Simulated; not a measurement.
Results of a calculation; reference values are marked as such.
Ionisation ladder of caesium, from Cs to Cs2+. Each ion is in the ground configuration listed by NIST, and IE = E(next ion) - E(this ion). Code: a radial shooting solver on a logarithmic mesh with Libxc functionals. Model: Dirac Kohn-Sham, LDA (Slater exchange, Perdew-Wang correlation), spin-unpolarised, spherical densities, point nucleus; open shells fill j = l - 1/2 first.

species      configuration  IE, Delta-SCF (eV)  <r> HOMO (bohr)  IE, NIST (eV)       kind  error (eV)
Cs                [Xe] 6s1               3.996             5.54          3.894       exp.      +0.102
Cs+                   [Xe]              23.247             2.10         23.157       exp.      +0.089
Cs2+     [Kr] 4d10 5s2 5p5              33.618             2.01         33.195  semi-emp.      +0.423

Reference values: NIST Atomic Spectra Database (exp. = measured, semi-emp. = semi-empirical, theory = theoretical value adopted there). The ionisation energy per charge of the ion left behind rises most, in proportion, at Cs+ ([Xe]), from 3.996 to 11.623 eV. Against the entries that are not theoretical the mean signed error is +1.4 % and the largest +2.6 %. Spin polarisation and multiplet splitting are left out, so open shells lie too high by an amount that depends on their filling.

Beside tabulated values, note that spin-unpolarised runs miss the spin-polarisation part of the exchange energy of open shells.

Run times: 4 timed runs behind this took 0.14 to 3.8 s of wall time each, on one thread (processor not recorded).
